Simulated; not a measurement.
`[SiH3]CO[SiH3]` + `BO` → `BOCO[SiH3]` + SiH₄  (substitution at a C–Si bond)

Gas-phase electronic energies from the program, PBE0-D4/def2-TZVP geometries. CCSD(T)/CBS is the MP2 limit (def2-TZVPP, def2-QZVPP) plus CCSD(T) − MP2 in def2-TZVPP, frozen cores. This one scheme is used for every species. Functionals use def2-TZVPP. HSE06 is defined as in plane-wave codes. One conformer a species, not always the lowest.

(1) Is it downhill or uphill in electronic energy at CCSD(T)/CBS, and by how much? (An estimate is asked.)

(2) What do these levels give: BLYP, r2SCAN, PBE0, r2SCANh, HSE06, CAM-B3LYP, CCSD/def2-SVP, CCSD(T)/def2-SVP, HF/def2-QZVPP, MP2/def2-QZVPP, SCS-MP2/def2-QZVPP, MP2/CBS(def2)? (Estimate.)

Largest T1 diagnostic among the species: 0.014.

## Answers

(1) Computed: Uphill: ΔE = +32.4 kJ/mol.

(2) Computed: BLYP 27.8, r2SCAN 28.5, PBE0 30.7, r2SCANh 28.7, HSE06 30.8, CAM-B3LYP 24.7, CCSD/def2-SVP 14.7, CCSD(T)/def2-SVP 14.0, HF/def2-QZVPP 18.0, MP2/def2-QZVPP 35.7, SCS-MP2/def2-QZVPP 31.6, MP2/CBS(def2) 37.6 kJ/mol.

From BLYP to BHLYP (50 % exact exchange), in def2-TZVPP and without D4, ΔE moves by −3.2 kJ/mol. In def2-TZVPP, CCSD(T) changes the Hartree–Fock value by +10.0 kJ/mol (the triples alone add +0.0 kJ/mol) and MP2 changes it by +15.2 kJ/mol. Leaving LDA and LC-ωPBE aside and taking each functional with its dispersion term where it has one, the values, not all of them listed here, spread over 6.5 kJ/mol, from CAM-B3LYP-D4 to revPBE-D4. LDA lies −7.1 kJ/mol from PBE without D4.

Wall-clock times of runs on species here (5 to 12 atoms): revPBE-D4/def2-TZVPP single point (4 runs), 0.55 to 2.4 s each; CAM-B3LYP-D4/def2-TZVPP single point (4 runs), 0.6 to 4 s each; PBE0-D4/def2-TZVP relaxation (4 runs), 2 to 36 s each; PBE0-D4/def2-TZVP vibrational analysis (4 runs), 9 s to 3.2 min each. They ran on 2 to 4 threads of Arm Neoverse V2 (where recorded). Some hosts were shared with other jobs. The program was a development build.
